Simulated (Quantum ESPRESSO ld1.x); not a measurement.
The run below uses ld1.x (Quantum ESPRESSO 7.5).

```
 &input
    atom='Es',
    iswitch=1,
    rel=2,
    dft='RXC-VWN',
    config='[Rn] 5f10 7s1 7p1',
    rel_dist='average',
    verbosity='high',
    lsmall=.true.,
    prefix='ld1',
    max_out_wfc=37,
    file_charge='ld1.rho',
 /
```

Command: `OMP_NUM_THREADS=1 ld1.x < ld1.in > ld1.out`

Output (excerpt):

```
     Program LD1 v.7.5 starts

     --------------------------- All-electron run ----------------------------

     dirac relativistic calculation

     atomic number is 99.00
     dft =RXC-VWN   lsd =0 sic =0 latt =0  beta=0.20 tr2=1.0E-14
     Exchange-correlation= RXC-VWN
                           (   3   2   0   0   0   0   0)
     mesh =2151 r(mesh) =  99.97100 a.u. xmin = -8.00 dx = 0.00800
     1 Ry =  13.60569312 eV, c = 137.03599908

     n l j   nl                  e(Ry)          e(Ha)          e(eV)
     Spin orbit split results
     1 0 0.5 1S 1( 2.00)  -10130.763085620   -5065.381542810-137836.0536447
     2 0 0.5 2S 1( 2.00)   -1948.990353556    -974.495176778 -26517.3646502
     2 1 0.5 2P 1( 2.00)   -1882.855263478    -941.427631739 -25617.5509099
     2 1 1.5 2P 1( 4.00)   -1481.375010127    -740.687505063 -20155.1337879
     3 0 0.5 3S 1( 2.00)    -504.369540390    -252.184770195  -6862.2971871
     3 1 0.5 3P 1( 2.00)    -474.555877650    -237.277938825  -6456.6616410
     3 1 1.5 3P 1( 4.00)    -380.113076601    -190.056538300  -5171.7018723
     4 0 0.5 4S 1( 2.00)    -134.542756803     -67.271378402  -1830.5474610
     4 1 0.5 4P 1( 2.00)    -120.860024103     -60.430012051  -1644.3843988
     4 1 1.5 4P 1( 4.00)     -95.296728071     -47.648364035  -1296.5780378
     3 2 1.5 3D 1( 4.00)    -334.827661227    -167.413830614  -4555.5624077
     3 2 2.5 3D 1( 6.00)    -316.440901214    -158.220450607  -4305.3977935
     5 0 0.5 5S 1( 2.00)     -31.629014855     -15.814507427   -430.3346699
     5 1 0.5 5P 1( 2.00)     -26.023740352     -13.011870176   -354.0710251
     5 1 1.5 5P 1( 4.00)     -19.409269912      -9.704634956   -264.0765702
     4 2 1.5 4D 1( 4.00)     -74.091668319     -37.045834159  -1008.0685021
     4 2 2.5 4D 1( 6.00)     -69.506515441     -34.753257721   -945.6843191
     6 0 0.5 6S 1( 2.00)      -5.240640834      -2.620320417    -71.3025510
     5 2 1.5 5D 1( 4.00)     -11.300639102      -5.650319551   -153.7530277
     5 2 2.5 5D 1( 6.00)     -10.313204106      -5.156602053   -140.3182902
     4 3 2.5 4F 1( 6.00)     -41.415481455     -20.707740727   -563.4863312
     4 3 3.5 4F 1( 8.00)     -40.144083664     -20.072041832   -546.1880830
     6 1 0.5 6P 1( 2.00)      -3.559834085      -1.779917043    -48.4340101
     6 1 1.5 6P 1( 4.00)      -2.495544613      -1.247772307    -33.9536142
     5 3 2.5 5F 1( 4.29)      -1.457446764      -0.728723382    -19.8295734
     5 3 3.5 5F 1( 5.71)      -1.317571969      -0.658785984    -17.9264799
     7 0 0.5 7S 1( 1.00)      -0.891330051      -0.445665026    -12.1271631
     7 1 0.5 7P 1( 0.33)      -0.585272255      -0.292636127     -7.9630347
     7 1 1.5 7P 1( 0.67)      -0.476851092      -0.238425546     -6.4878896
     Averaged results
     1 0     1S 1( 2.00)  -10130.763085620   -5065.381542810-137836.0536447
     2 0     2S 1( 2.00)   -1948.990353556    -974.495176778 -26517.3646502
     2 1     2P 1( 6.00)   -1615.201761244    -807.600880622 -21975.9394952
     3 0     3S 1( 2.00)    -504.369540390    -252.184770195  -6862.2971871
     3 1     3P 1( 6.00)    -411.594010284    -205.797005142  -5600.0217952
     4 0     4S 1( 2.00)    -134.542756803     -67.271378402  -1830.5474610
     4 1     4P 1( 6.00)    -103.817826748     -51.908913374  -1412.5134914
     3 2     3D 1(10.00)    -323.795605219    -161.897802610  -4405.4636392
     5 0     5S 1( 2.00)     -31.629014855     -15.814507427   -430.3346699
     5 1     5P 1( 6.00)     -21.614093392     -10.807046696   -294.0747218
     4 2     4D 1(10.00)     -71.340576592     -35.670288296   -970.6379923
     6 0     6S 1( 2.00)      -5.240640834      -2.620320417    -71.3025510
     5 2     5D 1(10.00)     -10.708178105      -5.354089052   -145.6921852
     4 3     4F 1(14.00)     -40.688968431     -20.344484216   -553.6016180
     6 1     6P 1( 6.00)      -2.850307771      -1.425153885    -38.7804128
     5 3     5F 1(10.00)      -1.377518309      -0.688759155    -18.7420914
     7 0     7S 1( 1.00)      -0.891330051      -0.445665026    -12.1271631
     7 1     7P 1( 1.00)      -0.512991480      -0.256495740     -6.9796047

     final scf error:  5.8E-15 reached in  39 iterations

     Etot =  -67800.023246 Ry,  -33900.011623 Ha, -922466.310016 eV

     Ekin =   86783.898433 Ry,   43391.949216 Ha, 1180755.090092 eV
     Encl = -178634.858094 Ry,  -89317.429047 Ha,-2430451.060291 eV
     Eh   =   24935.802566 Ry,   12467.901283 Ha,  339268.877490 eV
     Exc  =    -884.866151 Ry,    -442.433076 Ha,  -12039.217307 eV
```

Run on one thread of a shared host, so times are rough (Intel(R) Xeon(R) Processor @ 2.60GHz): 0.81 s of CPU time, 2.3 s wall, 39 iterations on 2151 mesh points.
